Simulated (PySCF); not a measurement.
Ligand exchange on a metal centre used in film growth or etching (Zr OCH3-H). All species are isolated molecules in the gas phase. One relaxed conformer stands for each flexible species; it need not be the lowest. In the def2 sets, heavy atoms carry core potentials. All members: neutral, multiplicity 1. Level: TPSSh-D3(BJ)/def2-TZVP // BP86-D3(BJ)/def2-SVP (PySCF), beside PBE-D3(BJ)/def2-TZVP // BP86-D3(BJ)/def2-SVP (PySCF) at the same geometries.  Orbital energies are measured against the vacuum level.

```
species          HOMO, PBE (eV)  HOMO, TPSSh-D3(BJ) (eV)
---------------  --------------  -----------------------
[Zr(H)4]                  -7.20                    -7.96
[Zr(OCH3)(H)3]            -6.54                    -7.30
[Zr(OCH3)2(H)2]           -6.10                 withheld
[Zr(OCH3)3(H)]            -6.06                    -6.76
[Zr(OCH3)4]               -6.01                    -6.70
```

Fit y = a + b·x, y being the HOMO at the first level, to the 4 complete rows by least squares, with x = the PBE value in eV. Give a, b and the rms residual, and predict the withheld value.

Means of the 4 rows: x̄ = -6.4525, ȳ = -7.18 eV. Σ(x − x̄)² = 0.91628 and Σ(x − x̄)(y − ȳ) = 0.9708, so b = 1.060 and a = ȳ − b·x̄ = -0.340 eV. The rms residual is 0.016 eV. At x = -6.1 the line gives -6.81 eV. The run for [Zr(OCH3)2(H)2] gave -6.84 eV, so the line is off by 0.03 eV, within twice the rms residual.

Codes: PySCF.
